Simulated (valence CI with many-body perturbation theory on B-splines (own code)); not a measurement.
E1 line list for At80+

Level of theory: configuration interaction combined with many-body perturbation theory (CI+MBPT): three valence electrons over a frozen Dirac-Fock core [He], radial functions for each j: 11 s, 11 p, 9 d, 7 f, 5 g, 2 h, 1 i, with the one-electron correlation potential Σ1 (screened to all orders), the two-electron term Σ2, the three-electron term Σ3, Breit, model QED; selected single and double excitations, second order for the rest (own B-spline code, finite nucleus).

The last digits are not significant, and no measured levels were compared; by estimate large intervals hold to a few tenths of a per cent, small ones and those within an open d or f shell to about a per cent.

Lines 201 to 250 of 295 in falling wavelength, among levels below 1435.3 Ry, chosen from the strongest by gf and those to the six lowest levels. Wavelengths and rates use the calculated energies. Electric multipoles are in the length gauge, E1 and E2 with the static RPA response of the core. Weak lines are less certain than strong ones. Lines between different terms over intervals too small for the method are left out, as are lines whose strength nearly cancels. The highest levels of a list are the least certain.

Levels are named by their leading jj configuration (3d3/2^4 stands for four electrons in 3d with j = 3/2), which in mixed levels can hold well under half, so a name can repeat and another be missing. Letters in brackets count levels of one name in rising energy.

```tsv
λ vac (Å)	Upper	Lower	A (s⁻¹)	S (a.u.)
0.8508	(2s^2 3p1/2) J=1/2	(2s 2p1/2^2) J=1/2	5.12e+12	3.11e-06
0.8437	(2s 2p1/2 3s) J=1/2 [a]	(2s 2p1/2^2) J=1/2	5.72e+13	3.39e-05
0.8431	(2s 2p3/2 3s) J=3/2 [a]	(2s 2p1/2 2p3/2) J=1/2	9.02e+12	1.07e-05
0.8419	(2s 2p1/2 3s) J=3/2	(2s 2p1/2^2) J=1/2	1.12e+14	1.31e-04
0.8399	(2s 2p3/2 3s) J=5/2	(2s 2p1/2 2p3/2) J=5/2	8.11e+13	1.42e-04
0.8396	(2s 2p1/2 3s) J=1/2 [b]	(2s 2p1/2^2) J=1/2	2.77e+13	1.62e-05
0.8383	(2s 2p3/2 3s) J=1/2	(2s 2p1/2 2p3/2) J=1/2	2.08e+13	1.21e-05
0.8379	(2s 2p3/2 3s) J=3/2 [a]	(2s 2p1/2 2p3/2) J=5/2	8.20e+13	9.53e-05
0.8377	(2s 2p3/2 3s) J=3/2 [b]	(2s 2p1/2 2p3/2) J=1/2	4.46e+13	5.18e-05
0.8374	(2s 2p3/2 3s) J=5/2	(2s 2p1/2 2p3/2) J=3/2 [a]	7.09e+13	1.23e-04
0.8372	(2s^2 3s) J=1/2	(2s^2 2p1/2) J=1/2	1.20e+14	6.93e-05
0.8355	(2s 2p3/2 3s) J=3/2 [a]	(2s 2p1/2 2p3/2) J=3/2 [a]	2.13e+13	2.45e-05
0.8200	(2p1/2 2p3/2 3p1/2) J=1/2	(2s 2p1/2 2p3/2) J=1/2	1.57e+14	8.57e-05
0.8197	(2p1/2 2p3/2 3p1/2) J=3/2 [a]	(2s 2p1/2 2p3/2) J=1/2	4.51e+14	4.90e-04
0.8191	(2p1/2 2p3/2 3p1/2) J=5/2	(2s 2p1/2 2p3/2) J=3/2 [b]	6.73e+14	1.09e-03
0.8190	(2s 2p1/2 3p1/2) J=1/2 [a]	(2s^2 2p1/2) J=1/2	3.80e+14	2.06e-04
0.8173	(2s 2p1/2 3p1/2) J=3/2	(2s^2 2p1/2) J=1/2	9.50e+14	1.02e-03
0.8169	(2s 2p3/2 3p1/2) J=3/2 [a]	(2s^2 2p3/2) J=3/2	3.38e+14	3.64e-04
0.8169	(2s 2p3/2 3p1/2) J=5/2	(2s^2 2p3/2) J=3/2	8.75e+14	1.41e-03
0.8160	(2p1/2^2 3p1/2) J=1/2	(2s 2p1/2^2) J=1/2	1.53e+15	8.21e-04
0.8157	(2p1/2 2p3/2 3p1/2) J=3/2 [b]	(2s 2p1/2 2p3/2) J=1/2	1.60e+14	1.72e-04
0.8148	(2p1/2 2p3/2 3p1/2) J=3/2 [a]	(2s 2p1/2 2p3/2) J=5/2	3.06e+14	3.27e-04
0.8141	(2p1/2 2p3/2 3p1/2) J=5/2	(2s 2p1/2 2p3/2) J=5/2	6.62e+14	1.06e-03
0.8140	(2s 2p1/2 3p1/2) J=1/2 [b]	(2s^2 2p1/2) J=1/2	5.20e+14	2.77e-04
0.8128	(2p1/2 2p3/2 3p1/2) J=1/2	(2s 2p1/2 2p3/2) J=3/2 [a]	1.14e+15	6.04e-04
0.8125	(2p1/2 2p3/2 3p1/2) J=3/2 [a]	(2s 2p1/2 2p3/2) J=3/2 [a]	6.87e+14	7.28e-04
0.8118	(2p1/2 2p3/2 3p1/2) J=5/2	(2s 2p1/2 2p3/2) J=3/2 [a]	1.09e+14	1.72e-04
0.8112	(2s 2p3/2 3p1/2) J=1/2	(2s^2 2p3/2) J=3/2	8.63e+14	4.55e-04
0.8111	(2s 2p3/2 3p1/2) J=3/2 [b]	(2s^2 2p3/2) J=3/2	5.48e+14	5.77e-04
0.8108	(2p1/2 2p3/2 3p1/2) J=3/2 [b]	(2s 2p1/2 2p3/2) J=5/2	7.85e+14	8.26e-04
0.8085	(2p1/2 2p3/2 3p1/2) J=3/2 [b]	(2s 2p1/2 2p3/2) J=3/2 [a]	6.90e+13	7.20e-05
0.8053	(2s^2 3p3/2) J=3/2	(2s 2p1/2^2) J=1/2	1.18e+13	1.21e-05
0.8021	(2p1/2^2 3s) J=1/2	(2s^2 2p1/2) J=1/2	3.56e+12	1.81e-06
0.7918	(2p1/2 2p3/2 3d3/2) J=3/2 [a]	(2p1/2^2 2p3/2) J=3/2	4.94e+14	4.84e-04
0.7905	(2s 2p1/2 3d3/2) J=3/2 [a]	(2s 2p1/2^2) J=1/2	3.92e+14	3.83e-04
0.7905	(2s 2p3/2 3d3/2) J=3/2 [a]	(2s 2p1/2 2p3/2) J=1/2	6.91e+12	6.74e-06
0.7900	(2p1/2 2p3/2 3d3/2) J=5/2 [b]	(2p1/2^2 2p3/2) J=3/2	3.54e+15	5.16e-03
0.7897	(2p1/2 2p3/2 3d3/2) J=3/2 [b]	(2p1/2^2 2p3/2) J=3/2	3.17e+15	3.09e-03
0.7891	(2p1/2 2p3/2 3d3/2) J=1/2 [b]	(2p1/2^2 2p3/2) J=3/2	3.57e+15	1.73e-03
0.7878	(2s 2p1/2 3d3/2) J=3/2 [b]	(2s 2p1/2^2) J=1/2	3.39e+15	3.27e-03
0.7875	(2s 2p1/2 3d3/2) J=1/2	(2s 2p1/2^2) J=1/2	3.57e+15	1.72e-03
0.7863	(2s 2p3/2 3d3/2) J=5/2 [a]	(2s 2p1/2 2p3/2) J=5/2	1.48e+15	2.14e-03
0.7859	(2s 2p3/2 3d3/2) J=3/2 [a]	(2s 2p1/2 2p3/2) J=5/2	5.46e+14	5.24e-04
0.7858	(2s 2p3/2 3d3/2) J=7/2	(2s 2p1/2 2p3/2) J=5/2	2.84e+15	5.43e-03
0.7854	(2s 2p3/2 3d3/2) J=3/2 [b]	(2s 2p1/2 2p3/2) J=3/2 [b]	1.30e+15	1.24e-03
0.7854	(2s 2p3/2 3d3/2) J=3/2 [b]	(2s 2p1/2 2p3/2) J=1/2	1.56e+15	1.49e-03
0.7852	(2s 2p3/2 3d3/2) J=5/2 [b]	(2s 2p1/2 2p3/2) J=3/2 [b]	2.76e+15	3.96e-03
0.7845	(2s 2p3/2 3d3/2) J=1/2 [b]	(2s 2p1/2 2p3/2) J=1/2	2.56e+15	1.22e-03
0.7842	(2s 2p3/2 3d3/2) J=5/2 [a]	(2s 2p1/2 2p3/2) J=3/2 [a]	1.31e+15	1.87e-03
0.7840	(2s^2 3d3/2) J=3/2	(2s^2 2p1/2) J=1/2	2.84e+15	2.70e-03
```

The run behind this took 84 s on one thread of AMD EPYC 9R45 (Zen 5). The host was shared with other jobs.
